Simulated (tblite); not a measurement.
Start geometry of `C#CCN[SiH2]N` from a force field or distance geometry (Å):
```
atom  x, y, z in Å
C1     2.156    1.146   -0.439
C2     1.734    0.191    0.177
C3     1.256   -0.969    0.950
N4    -0.135   -0.747    1.340
Si5   -1.246   -0.529   -0.009
N6    -1.918    1.150   -0.069
H7     2.503    2.008   -0.982
H8     1.370   -1.879    0.339
H9     1.933   -1.045    1.839
H10   -0.139    0.136    1.900
H11   -2.387   -1.463    0.198
H12   -0.567   -0.862   -1.268
H13   -1.612    1.731    0.735
H14   -2.949    1.131   -0.174
```

**Question.** What comes out of this run: tblite 0.8.0, GFN2-xTB geometry optimisation, gas phase?

**Answer.** 
```
atom  x, y, z in Å
C1     2.9009    0.6373   -0.5363
C2     2.1711    0.0171    0.1816
C3     1.2175   -0.6547    1.0504
N4    -0.0754   -0.0085    1.0829
Si5   -1.2564   -0.2743   -0.1406
N6    -2.5661    0.7226    0.3752
H7     3.5629    1.1539   -1.1652
H8     1.0760   -1.6791    0.6941
H9     1.6337   -0.6964    2.0668
H10   -0.0067    0.9326    1.4432
H11   -1.4660   -1.7315   -0.1320
H12   -0.9577    0.1780   -1.5038
H13   -2.8552    0.6553    1.3380
H14   -3.3792    0.7474   -0.2165
```

The energy falls by 54.1 kJ/mol over 167 L-BFGS steps, the largest force on an atom goes from 1.44 to 0.010 eV/Å, and the atoms move by 0.905 Å rms after alignment. The bond that changes most is Si5–N6 (SiH2 silicon to silicon-bound nitrogen), which shortens by 0.085 Å. Bonds longer at the end by more than 0.005 Å: 0 of 13; shorter: 12. Among the angles that change most is N6–Si5–H11, from 107.6° to 117.5°. Among the dihedrals that turn most is C3–N4–Si5–H12, from 10° to -65°. Rotational constants go from 4287, 1965, 1521 to 7263, 1349, 1269 MHz. The orientation of the end geometry is arbitrary; only internal coordinates are fixed.

The run took 1.6 s of wall time on one thread of an Arm Neoverse N1, no GPU (shared host).

Its GFN2-xTB frequencies are all real (lowest 56 cm⁻¹). One conformer, not necessarily the lowest. 3 starts were optimised and ended at 0.00, 0.02 and 0.81 kcal/mol (GFN2-xTB); the lowest of these is shown.

The numbers are calculated, not measured.
